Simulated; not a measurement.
Values are calculated unless marked as measured or tabulated.
Coulomb parameter of the 5d shell of the osmium ion Os2+ in the model configuration [Xe] 4f14 5d4.5 6s1.5, as a second difference U = [E(n + 0.5) + E(n - 0.5) - 2 E(n)] / (0.5)^2 with all orbitals relaxed. "Bare": the charge of the atom changes with n. "Screened": the 6s shell takes up the change at fixed total charge, which measures U(5d,5d) + U(6s,6s) - 2 U(5d,6s). Level of theory: scalar-relativistic Kohn-Sham, r2SCAN, spin-unpolarised, spherical densities, finite nucleus; meta-GGA in the generalised Kohn-Sham scheme; Fermi nuclear charge, rms radius 5.4126 fm (a radial shooting solver on a logarithmic mesh with Libxc functionals). Estimate both.

Answer. U(bare) = 11.925 eV, U(screened by 6s) = 0.841 eV, against the Slater integral F0(5d,5d) = 15.152 eV with frozen orbitals.

Time and hardware: 5 timed runs behind this needed 0.18 s of wall time each, on one thread (processor not recorded).
